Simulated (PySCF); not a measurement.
Work out the structure from these simulated measurements.

Elements present: C, H, N and P. Monoisotopic mass: 125.0394 u.

| Item | Value |
| --- | --- |
| Rotational structure | rotational constants A, B, C: 2.775, 1.560, 1.011 GHz [PBE0-D3(BJ)/def2-SVP] |
| NMR, other nuclei | isotropic shieldings of nuclei other than C and H, by class: -158 (1 N), 31 (1 P) ppm [GIAO PBE0/pcSseg-1] |
| 13C NMR | chemical shifts (computed TMS as zero) by class: 184.0 (1 C), 161.6 (1 C), 145.2 (1 C), 134.1 (1 C), 22.6 (1 C), 21.6 (1 C) ppm [GIAO PBE0/pcSseg-1] |
| 1H NMR | chemical shifts (computed TMS as zero) by class: 9.42 (1 H), 7.77 (1 H), 2.60 (3 H), 2.47 (3 H) ppm [GIAO PBE0/pcSseg-1] |
| UV, first state | lowest singlet excitation: 3.76 eV (329 nm, f = 0.004) [TDDFT PBE0/def2-SVPD] |
| Valence photoelectron | vertical ionisation energy: 8.71 eV [ΔSCF PBE0/def2-SVPD] |

Gas-phase values; electronic properties from PySCF, density fitting. Levels stand in brackets. Geometry: PBE0-D3(BJ)/def2-SVP; no solvent, vibrations or thermal averaging. NMR values are class means; diastereotopic atoms form classes of their own.

Question: Which formula fits the mass and the elements?

Answer: C6H8NP (calculated 125.0394). No other formula that holds each of these elements comes within 0.0003 u with a fitting electron parity and a possible valence count.

Question: Give a SMILES that accounts for the data.

Answer: Numbering: `[CH3:1][c:2]1[cH:3][n:4][p:5][c:6]([CH3:7])[cH:8]1`. 6 carbons fall into 6 classes; from least to most shielded: substituted aromatic carbon [C6] (184.0 ppm), aromatic CH next to a ring nitrogen [C3] (161.6 ppm), aromatic CH carbon [C8] (145.2 ppm), substituted aromatic carbon [C2] (134.1 ppm), benzylic-type carbon [C1] (22.6 ppm), benzylic-type carbon [C7] (21.6 ppm). Hydrogen classes from least to most shielded: 1 H on an aromatic CH next to a ring nitrogen, C3 (9.42 ppm), 1 H on an aromatic CH carbon, C8 (7.77 ppm), 3 H on a benzylic-type carbon, C7 (2.60 ppm), 3 H on a benzylic-type carbon, C1 (2.47 ppm). The other shieldings belong to: -158 ppm, pyridine-type nitrogen [N4]; 31 ppm, phosphorus bonded to C and N [P5]. S1 is mainly HOMO−1→LUMO (weight 0.97); the largest Löwdin shares of the orbital it empties are 0.46 on the pyridine-type nitrogen, 0.20 on the phosphorus bonded to C and N, 0.11 on a substituted aromatic carbon and 0.09 on the aromatic CH next to a ring nitrogen, of the orbital it fills 0.32 on the phosphorus bonded to C and N, 0.18 on the pyridine-type nitrogen, 0.15 on a substituted aromatic carbon and 0.12 on a substituted aromatic carbon. The first electron is taken from the HOMO, whose largest Löwdin shares are 0.27 on the phosphorus bonded to C and N, 0.18 on a substituted aromatic carbon, 0.16 on a substituted aromatic carbon and 0.13 on the aromatic CH next to a ring nitrogen. By its constants the optimised geometry is an asymmetric top. Structure: `c1(C)cc(C)pnc1`. The assignments are read from this structure; whether some other isomer fits the data as well wasn't checked.

Wall time of the runs with 16 atoms in the input: PBE0/pcSseg-1 NMR shielding, 19 s; PBE0-D3(BJ)/def2-SVP geometry optimisation, 81 s; TDDFT PBE0/def2-SVPD, 4.4 min. They ran on one thread of Arm Neoverse V2. Each time covers all that its run computed. The hosts were shared, so the times are rough.
